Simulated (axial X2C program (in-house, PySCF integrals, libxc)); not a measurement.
# Density and ELF of BhH

All values were computed with an axial X2C code built on PySCF integrals. Spin-free means the one-electron spin-free X2C Hamiltonian. Basis: Bh dyall-v3z [14s16p12d9f2g], H dyall-v3z [6s2p1d] (cores contracted in-house); Gaussian nuclei, density fitting, unrestricted open shells. Masses: Bh 270 u (mass number), H 1.008 u.

PBE0, without spin–orbit coupling, state M_S = 2, Λ = 0 (beyond evenly filled blocks: π+α, π-α, δ+α, δ-α); Bh at z = 0, H at z = 1.688 Å.

The maps cover the half plane through the axis: z from -2.4 to 3.6 Å along the bond, ρ from 0.15 to 2.25 Å away from it.

log10 of the density in e/bohr³:

```
 ρ\z  -2.4  -1.8  -1.2  -0.6   0.0   0.6   1.2   1.8   2.4   3.0   3.6
0.15  -3.3  -2.5  -1.5   0.1   2.1   0.0  -0.8  -0.7  -1.7  -2.8  -3.7
0.45  -3.3  -2.5  -1.5  -0.3   0.6  -0.3  -1.0  -1.2  -1.9  -2.9  -3.8
0.75  -3.3  -2.5  -1.7  -0.8  -0.3  -0.8  -1.4  -1.6  -2.2  -3.1  -3.9
1.05  -3.4  -2.6  -1.9  -1.2  -1.0  -1.3  -1.7  -2.0  -2.6  -3.3  -4.1
1.35  -3.5  -2.8  -2.1  -1.6  -1.4  -1.7  -2.1  -2.5  -3.0  -3.6  -4.4
1.65  -3.6  -3.0  -2.4  -2.0  -1.8  -2.0  -2.4  -2.9  -3.4  -4.0  -4.6
1.95  -3.8  -3.2  -2.7  -2.3  -2.2  -2.4  -2.8  -3.3  -3.7  -4.3  -5.0
2.25  -4.0  -3.5  -3.0  -2.7  -2.6  -2.8  -3.2  -3.6  -4.1  -4.7  -5.3
```

Electron localisation function (collinear form, no current term, damped to 0 at low density):

```
 ρ\z  -2.4  -1.8  -1.2  -0.6   0.0   0.6   1.2   1.8   2.4   3.0   3.6
0.15  0.01  0.02  0.12  0.54  0.67  0.47  0.85  1.00  1.00  0.90  0.02
0.45  0.01  0.04  0.15  0.53  0.48  0.48  0.72  1.00  0.99  0.82  0.01
0.75  0.02  0.09  0.26  0.45  0.50  0.42  0.52  0.95  0.96  0.57  0.01
1.05  0.03  0.17  0.40  0.47  0.43  0.39  0.34  0.68  0.74  0.20  0.00
1.35  0.03  0.23  0.50  0.56  0.48  0.41  0.21  0.26  0.27  0.03  0.00
1.65  0.02  0.22  0.51  0.59  0.52  0.38  0.14  0.07  0.04  0.00  0.00
1.95  0.01  0.15  0.43  0.53  0.48  0.31  0.09  0.02  0.01  0.00  0.00
2.25  0.00  0.06  0.28  0.40  0.36  0.21  0.05  0.01  0.00  0.00  0.00
```

Axial spin density in 10⁻³ e/bohr³:

```
 ρ\z  -2.4  -1.8  -1.2  -0.6   0.0   0.6   1.2    1.8   2.4   3.0   3.6
0.15  -0.1   0.1   5.5  24.2  50.3  24.8   0.6  -22.8  -3.2  -0.3  -0.1
0.45  -0.1   0.6  10.8  85.3  -7.8  85.3   9.4   -6.9  -2.0  -0.3   0.0
0.75   0.0   0.9  11.4  70.1  82.4  69.1  11.6   -1.1  -0.8  -0.2   0.0
1.05   0.0   0.8   7.6  32.5  42.9  31.7   7.9    0.5  -0.2  -0.1   0.0
1.35   0.0   0.6   3.9  12.3  15.8  12.0   4.0    0.6   0.0   0.0   0.0
1.65   0.0   0.3   1.6   4.2   5.2   4.2   1.8    0.4   0.0   0.0   0.0
1.95   0.0   0.1   0.6   1.4   1.6   1.4   0.7    0.2   0.0   0.0   0.0
2.25   0.0   0.0   0.2   0.4   0.5   0.4   0.3    0.1   0.0   0.0   0.0
```

The state is one determinant whose occupation by symmetry is held fixed; it was picked as the lowest of a PBE0 search that is not exhaustive. The determinant is spin-polarised beyond a pure state at some levels (its spin-free form has ⟨S²⟩ too high), which makes Re and μ there less reliable.

Time and hardware: the calculation behind this (2 atoms in its input) took 11 s of wall time on one thread (processor not recorded).
